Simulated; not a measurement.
Effect of the nuclear size on neutral bohrium, [Rn] 5f14 6d5 7s2. Calculated with a radial shooting solver on a logarithmic mesh with Libxc functionals: Dirac Kohn-Sham, exchange-only LDA, spin-unpolarised, spherical densities, finite nucleus; open shells are shared between the two j in proportion to 2j + 1; Fermi nuclear charge, rms radius 5.97 fm. The rms radius is varied about that value; shifts are against it.

rms radius (fm)  total energy shift (eV)  density at nucleus (e/bohr^3)  1s1/2 shift (meV)  2s1/2 shift (meV)  6s1/2 shift (meV)  6p1/2 shift (meV)  7s1/2 shift (meV)  6d5/2 shift (meV)  7p1/2 (empty) shift (meV)
5.1012                              -440                      2.543e+07            -161000             -32200               -137              -11.0              -11.9               5.34                       1.03
5.7164                              -131                      2.316e+07             -47800              -9580              -40.6              -3.29              -3.53               1.59                      0.306
5.9733                                 0                      2.234e+07              0.000              0.000              0.000              0.000              0.000              0.000                      0.000
6.1585                              95.1                      2.178e+07              34700               6950               29.5               2.40               2.56              -1.15                     -0.222
7.156                                616                      1.925e+07             225000              45000                191               15.6               16.6              -7.48                      -1.43

Slopes of the eigenvalues against <r^2> in GHz/fm^2, as finite differences over the two radii next to the reference (eigenvalue slopes, not the field-shift constants of lines): 1s1/2 3800000, 2s1/2 762000, 6s1/2 3230, 6p1/2 262, 7s1/2 281, 6d5/2 -126, 7p1/2 (empty) -24.3.

Time and hardware: 5 timed runs behind this took 0.3 s of wall time each, on one thread (processor not recorded).
